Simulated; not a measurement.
Reactions of `[OH][GaH][GeH3]`.

Computed with an electronic-structure code on PBE0-D4/def2-TZVP structures; ΔE is electronic, products minus reactants. CCSD(T)/CBS is the MP2 limit (def2-TZVPP, def2-QZVPP) plus CCSD(T) − MP2 in def2-TZVPP, frozen cores. This one scheme is used for every species. Functionals use def2-TZVPP. def2 core potentials past Kr. For Ga, Ge, In outer-core shells are correlated without core-valence functions, which leaves a few kJ/mol of doubt a bond. Scalar relativity is left out up to krypton. One conformer a species, not always the lowest.

| reaction | ωB97M-V (eV) | HF/CBS(def2) (eV) | B2PLYP (eV) | CCSD(T)/CBS(def2) (eV) |
| --- | --- | --- | --- | --- |
| `[OH][GaH][GeH3]` + CH₃OH → `C[O][GaH][OH]` + GeH₄ | -0.23 | -0.37 | -0.28 | -0.24 |
| `[OH][GaH][GeH3]` + `CC=N` → `C/C=[N]\[GeH3]` + `[OH][GaH2]` | 0.50 | 0.42 | 0.51 | 0.52 |
| `[OH][GaH][GeH3]` + H₂ → `[GaH2][GeH3]` + H₂O | 0.53 | 0.37 | 0.59 | 0.56 |
| `[OH][GaH][GeH3]` + `C1=CN1` → `[GeH3][N]1C=C1` + `[OH][GaH2]` | 0.58 | 0.51 | 0.56 | 0.58 |
| `[OH][GaH][GeH3]` → `[OH][GaH2]` + `[GeH2]` | 2.06 | 1.79 | 2.08 | 2.19 |
| `[OH][GaH][GeH3]` + `C1[SiH2][SiH2]1` → `[GeH3][CH]1[SiH2][SiH2]1` + `[OH][GaH2]` | 0.34 | 0.32 | 0.38 | 0.30 |
| `[OH][GaH][GeH3]` + H₂ → `[OH][GaH2]` + GeH₄ | 0.17 | -0.10 | 0.16 | 0.23 |
| `[OH][GaH][GeH3]` + `[NH2][InH2]` → `[OH][GaH][NH][InH2]` + GeH₄ | -0.15 | -0.27 | -0.20 | -0.24 |
| `[OH][GaH][GeH3]` + `CB(Cl)Cl` → `[OH][GaH][Cl]` + `C[B](Cl)[GeH3]` | 0.12 | -0.05 | 0.11 | 0.08 |
| `[OH][GaH][GeH3]` + HCl → `[Cl][GaH][GeH3]` + H₂O | -0.66 | -0.77 | -0.62 | -0.65 |

Largest T1 diagnostic: 0.016, for `[NH2][InH2]`.

Wall times of runs on species here (2 to 12 atoms): PBE0-D4/def2-TZVPP single point (22 runs), 0.05 to 3.9 s each on 2 to 4 threads; PBE0-D4/def2-TZVP vibrational analysis (20 runs), 0.15 s to 3 min each on 2 to 4 threads, plus one NVIDIA H100 GPU for one of the runs. They ran on various AMD EPYC, Arm Neoverse and Intel Xeon processors (where recorded). Some hosts and some GPUs were shared, so the times are rough. The program was a development build.
